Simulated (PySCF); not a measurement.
CH₇NOSi, SMILES O[Si@H](C)N. Heavy atoms are numbered as in [CH3:1][Si@H:2]([NH2:3])[OH:4]. Hydrogens are named by the atom that carries them.

Geometry: B3LYP-D3(BJ)/def2-SVP. The structure was generated by enumeration; whether it is a known compound was not checked. The values are those of a single conformer.

The numbers are results of PBE/def2-TZVP (PySCF), not measurements.

ESP charges are fitted to the potential on shells at 1.4 to 2.0 van der Waals radii. Atomic charges (e), one atom of each kind:

```json
[
 {"atom": "C1 (CH3)", "IAO": "-0.77", "Löwdin": "-0.46", "meta-Löwdin": "-0.63", "ESP fit": "-0.84"},
 {"atom": "Si2 (SiH)", "IAO": "1.21", "Löwdin": "0.00", "meta-Löwdin": "[?]", "ESP fit": "0.98"},
 {"atom": "N3 (NH2)", "IAO": "-0.86", "Löwdin": "-0.26", "meta-Löwdin": "[?]", "ESP fit": "-1.13"},
 {"atom": "O4 (OH)", "IAO": "-0.78", "Löwdin": "-0.12", "meta-Löwdin": "[?]", "ESP fit": "-0.70"},
 {"atom": "H on C1", "IAO": "0.16", "Löwdin": "0.13", "meta-Löwdin": "0.13", "ESP fit": "0.22"},
 {"atom": "H on Si2", "IAO": "-0.17", "Löwdin": "-0.04", "meta-Löwdin": "-0.14", "ESP fit": "-0.17"},
 {"atom": "H on N3", "IAO": "0.27", "Löwdin": "0.15", "meta-Löwdin": "0.24", "ESP fit": "0.40"},
 {"atom": "H on O4", "IAO": "0.36", "Löwdin": "0.17", "meta-Löwdin": "[?]", "ESP fit": "0.42"}
]
```

Q: What belongs in the gaps? (An estimate is asked for; the answer gives what the named calculation found.)

A: 
- Si2 (SiH), meta-Löwdin: 1.03
- N3 (NH2), meta-Löwdin: -0.74
- O4 (OH), meta-Löwdin: -0.74
- H on O4, meta-Löwdin: 0.34

Q: Give the Mayer and Wiberg (Löwdin basis) orders of the bonds. (The exact figures need the calculation; the answer reports its results.)

A: 
| bond | Mayer | Wiberg |
|---|---|---|
| C1–Si2 | 0.97 | 1.20 |
| Si2–N3 | 1.16 | 1.53 |
| Si2–O4 | 1.23 | 1.66 |
